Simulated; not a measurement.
Polarisabilities and homonuclear dispersion coefficients (atomic units). Calculated with a radial shooting solver on a logarithmic mesh with Libxc functionals: scalar-relativistic Kohn-Sham, LDA (Slater exchange, VWN5 correlation), spin-polarised, spherical densities, finite nucleus; open shells are filled with parallel spins first (spin-orbit coupling, left out, can overturn this in heavy ions); Fermi nuclear charge, rms radius of each element as measured or else 0.836 A^(1/3) + 0.57 fm. Response by self-consistent Sternheimer equations with the Hartree and adiabatic LDA kernel, the relativistic mass of each level held fixed and spin-orbit coupling left out. For heavy and open-shell atoms this level of theory can miss by tens of per cent. "Uncoupled" leaves out the induced potential. Quadrupole and octupole values are given only where no p, d or f shell is open.

| species | configuration | alpha1 (bohr^3) | alpha1, uncoupled | alpha2 (bohr^5) | alpha3 (bohr^7) | C6 | C8 | recommended alpha1 |
|---|---|---|---|---|---|---|---|---|
| Li+ | [He] | 0.2149 | 0.2297 | 0.1429 | 0.2337 | 0.09109 | 0.3326 | - |
| Md | [Rn] 5f13 7s2 | 105.2 | 184.1 | - | - | 1417 | - | 109 +/- 20 |
| Ne | [Ne] | 3.055 | 3.488 | 9.678 | 65.28 | 7.403 | 114.8 | 2.6611 +/- 3e-05 |
| Mg3+ | [He] 2s2 2p5 | 0.3623 | 0.4273 | - | - | 0.3363 | - | - |
| Te | [Kr] 4d10 5s2 5p4 | 40.68 | 64.13 | - | - | 447.2 | - | 38 +/- 4 |
| Fr | [Rn] 7s1 | 287.3 | 346.0 | 9511 | 305800 | 4595 | 765300 | 317.8 +/- 2.4 |
| Zn | [Ar] 3d10 4s2 | 36.15 | 64.05 | 294.3 | 4492 | 257.4 | 11700 | 38.67 +/- 0.3 |
| Ir2+ | [Xe] 4f14 5d7 | 10.61 | 16.84 | - | - | 69.39 | - | - |

Recommended values: Schwerdtfeger and Nagle, table of static dipole polarisabilities (2023 update), measured or computed.

Run times: 8 timed runs behind this needed 0.07 to 2 s of wall time each (median 0.88 s), on one thread (processor not recorded).
